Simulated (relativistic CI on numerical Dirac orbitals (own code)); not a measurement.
Energy levels of Lr⁶¹⁺

Calculated at this level of theory: Dirac-Coulomb-Breit CI, orbitals from a KLI potential per configuration, QED by a radiative potential, unscaled Slater integrals (own radial code, finite nucleus).

CI space (outside the closed core [Ar] 3d10): 4s²4p⁶4d⁶, 4s²4p⁶4d⁵4f, 4s²4p⁵4d⁷, 4s²4p⁴4d⁸, 4s4p⁶4d⁷, 4s4p⁶4d⁶4f, 4p⁶4d⁸, 4s²4p⁶4d⁵5s, 4s4p⁵4d⁸, 4s²4p⁶4d⁵5d, 4s²4p⁴4d⁷5s, 4s²4p⁶4d⁴5s², 4s²4p⁶4d⁵6s, 4s4p⁶4d⁶5s, 4p⁶4d⁷5s, 4s4p⁶4d⁵5s². Levels of other configurations are missing.

The lowest level is 4s²4p⁶4d⁶ ³F4, with 43 % of that term; Hund's rules for 4s²4p⁶4d⁶ give ⁵D with J = 4, of which the calculation keeps J, while another term leads.

| No. | Configuration | Term | J | E (cm⁻¹) | % | Lifetime (s) |
| --- | --- | --- | --- | --- | --- | --- |
| 1 | 4s²4p⁶4d⁶ | ³F | 4 | 0 | 43 |  |
| 2 | 4s²4p⁶4d⁶ | ³P | 2 | 38597 | 36 | 7.52e+01 |
| 3 | 4s²4p⁶4d⁶ | ³P | 0 | 138662 | 59 | 1.67e-01 |
| 4 | 4s²4p⁶4d⁶ | ⁵D | 3 | 780598 | 53 | 8.51e-08 |
| 5 | 4s²4p⁶4d⁶ | ⁵D | 4 | 784721 | 47 | 9.85e-08 |
| 6 | 4s²4p⁶4d⁶ | ⁵D | 1 | 803946 | 40 | 7.33e-08 |
| 7 | 4s²4p⁶4d⁶ | ³G | 5 | 830412 | 63 | 4.48e-07 |
| 8 | 4s²4p⁶4d⁶ | ³H | 6 | 834323 | 63 | 4.88e-04 |
| 9 | 4s²4p⁶4d⁶ | ³F | 2 | 861295 | 46 | 1.56e-07 |
| 10 | 4s²4p⁶4d⁶ | ³D | 3 | 872180 | 35 | 2.75e-07 |
| 11 | 4s²4p⁶4d⁶ | ³P | 0 | 911212 | 54 | 1.26e-05 |
| 12 | 4s²4p⁶4d⁶ | ³P | 1 | 943093 | 74 | 2.00e-07 |
| 13 | 4s²4p⁶4d⁶ | ¹G | 4 | 946813 | 50 | 7.63e-06 |
| 14 | 4s²4p⁶4d⁶ | ³F | 3 | 951802 | 58 | 4.50e-07 |
| 15 | 4s²4p⁶4d⁶ | ¹D | 2 | 951818 | 30 | 1.37e-06 |
| 16 | 4s²4p⁶4d⁶ | ⁵D | 2 | 1587089 | 66 | 4.33e-08 |
| 17 | 4s²4p⁶4d⁶ | ⁵D | 0 | 1598210 | 67 | 3.85e-08 |
| 18 | 4s²4p⁶4d⁶ | ³H | 4 | 1620565 | 42 | 5.66e-08 |
| 19 | 4s²4p⁶4d⁶ | ⁵D | 3 | 1631965 | 38 | 5.85e-08 |
| 20 | 4s²4p⁶4d⁶ | ³H | 5 | 1647246 | 63 | 9.36e-08 |
| 21 | 4s²4p⁶4d⁶ | ¹I | 6 | 1668010 | 63 | 1.67e-07 |
| 22 | 4s²4p⁶4d⁶ | ³F | 3 | 1679671 | 43 | 8.42e-08 |
| 23 | 4s²4p⁶4d⁶ | ³D | 1 | 1680481 | 51 | 6.85e-08 |
| 24 | 4s²4p⁶4d⁶ | ¹G | 4 | 1699509 | 47 | 1.20e-07 |
| 25 | 4s²4p⁶4d⁶ | ³F | 2 | 1703546 | 35 | 1.04e-07 |
| 26 | 4s²4p⁶4d⁶ | ³F | 2 | 1762582 | 63 | 6.76e-08 |
| 27 | 4s²4p⁶4d⁶ | ³F | 4 | 1792631 | 62 | 1.12e-07 |
| 28 | 4s²4p⁶4d⁶ | ¹D | 2 | 1872530 | 71 | 1.33e-07 |
| 29 | 4s²4p⁶4d⁶ | ¹S | 0 | 1964057 | 76 | 1.07e-07 |
| 30 | 4s²4p⁶4d⁶ | ³P | 1 | 2429502 | 56 | 2.92e-08 |

Energies count from the lowest computed level; lifetimes are radiative, by E1, M1, E2, M2 decay to levels of this space only.

The mean weight of the leading LS term, summed over parents, in these 30 levels is 53 %, and that of the leading jj configuration (from the same eigenvectors) 99 %, so jj coupling describes them better and the LS labels are nominal.

At this charge energies of transitions that change n are usually good to better than 1 %, and those within a shell (Δn = 0) to a few per cent.

LS names give the leading component of a level, which can be under half, so a name can repeat, a term be missing and a line seem to break the LS rules.

The calculation behind this took 1.8 s on one thread (processor not recorded).
